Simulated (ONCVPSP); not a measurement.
**Building the ONCV potential for Ga (Z = 31) (PBEsol, scalar-relativistic).**

```json
{
 "Element": "gallium",
 "Generator": "ONCVPSP 4.0.1",
 "Type": "optimised norm-conserving Vanderbilt (ONCV)",
 "Functional": "PBEsol",
 "Relativity": "scalar-relativistic",
 "Frozen core": "[Ar]",
 "Valence charge": "13",
 "Reference configuration": "3d10 4s2 4p1",
 "Partial waves": "4s: rc 1.85 bohr, ncon 4, nbas 7, qcut 3.4 1/bohr, 2 projectors, debl 1.5 Ha; 4p: rc 2.45 bohr, ncon 3, nbas 7, qcut 3.7 1/bohr, 2 projectors, debl 1.8 Ha; 3d: rc 0.80 bohr, ncon 3, nbas 7, qcut 22.7 1/bohr, 2 projectors, debl 3.8 Ha",
 "Local potential": "polynomial inside 0.50 bohr (lpopt 5, dvloc0 -1 Ha)",
 "Core correction": "none"
}
```

(1) Estimate the cutoffs (Ha) at which the residual kinetic energy of the hardest occupied pseudo-wave falls to 1 and 0.1 mHa per electron.

(2) What does a ghost test show?

(3) Which valence shell sets the plane-wave cutoff?

## Answers

(1) 170 Ha and 195 Ha.

(2) Ghosts flagged at negative energy: s at -553.7 eV, p at -139.3 eV; no localised positive-energy state flagged. A true bound ghost makes a file unfit for plane-wave use.

(3) 3d: 170 Ha for 1 mHa per electron, against 12 Ha for 4s.

Its largest configuration-test error is -17 meV (3d10 4s1 4p0). 1 of 4 tests not solved or not reliable.

Timing: the ONCVPSP run behind this took 4.3 s on one thread (processor not recorded).
